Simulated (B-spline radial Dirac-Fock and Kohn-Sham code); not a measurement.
**Form factor and incoherent scattering function of Ds⁷⁶⁺**

System: the Ds⁷⁶⁺ ion, configuration [Ar] 3d10 4s2 4p4 (predicted ground configuration).

Input file task.json (cfg lists n, l and occupation; rrms is the nuclear radius in fm):

```json
{"items": [{
  "Z": 110,
  "q": 76,
  "cfg": [[1, 0, 2], [2, 0, 2], [2, 1, 6], [3, 0, 2], [3, 1, 6], [3, 2, 10], [4, 0, 2], [4, 1, 4]],
  "A": 282,
  "rrms": 6.0522,
  "do": ["scatter"],
  "s": [0.0, 0.05, 0.1, 0.15, 0.2, 0.25, 0.3, 0.35, 0.4, 0.45, 0.5, 0.6, 0.7, 0.8, 0.9, 1.0, 1.1, 1.2, 1.4, 1.6, 1.8, 2.0, 2.5, 3.0, 3.5, 4.0, 5.0, 6.0],
  "pz": [0, 0.1, 0.14, 0.19, 0.25, 0.34, 0.47, 0.63, 0.86, 1.2, 1.6, 2.2, 3.0, 4.0, 5.5, 7.4, 10.0, 14.0, 19.0, 25.0, 35.0],
  "hv_scatter": [1000, 17479.3, 20000, 50000, 100000, 200000, 500000, 1000000]
}]}
```

Launch: `python xray_run.py task.json out`

Method: Dirac-Fock orbitals of the configuration average with a finite nucleus. Computed with a radial finite-basis atomic code. f₀ is the Fourier transform of the spherical electron density, S the Waller-Hartree incoherent function, and s = sin θ/λ. The electron scattering factor follows from the Mott-Bethe formula f_e = 0.023934 Å⁻¹·(Z − f₀)/s².

```csv
s (Å⁻¹),f₀,S,f_e (Å)
0,34.000,0.000,–
0.05,33.988,0.012,727.704
0.1,33.954,0.048,182.009
0.15,33.896,0.108,80.954
0.2,33.816,0.191,45.585
0.25,33.713,0.296,29.214
0.3,33.588,0.424,20.320
0.35,33.442,0.573,14.958
0.4,33.275,0.742,11.477
0.45,33.087,0.929,9.091
0.5,32.879,1.135,7.383
0.6,32.408,1.594,5.159
0.7,31.867,2.109,3.816
0.8,31.265,2.667,2.944
0.9,30.608,3.260,2.346
1,29.905,3.875,1.917
1.1,29.165,4.506,1.599
1.2,28.396,5.143,1.356
1.4,26.802,6.415,1.016
1.6,25.183,7.655,0.793
1.8,23.587,8.844,0.638
2,22.052,9.972,0.526
2.5,18.616,12.510,0.350
3,15.811,14.663,0.250
3.5,13.537,16.501,0.188
4,11.657,18.114,0.147
5,8.780,20.906,0.097
6,6.900,23.246,0.069
```

f₀ starts at the number of electrons, 34, and has fallen to half at s ≈ 2.79 Å⁻¹. The sum of ⟨r²⟩ over the electrons is 0.6277 bohr². For an ion f_e diverges as s goes to zero, because of the net charge.
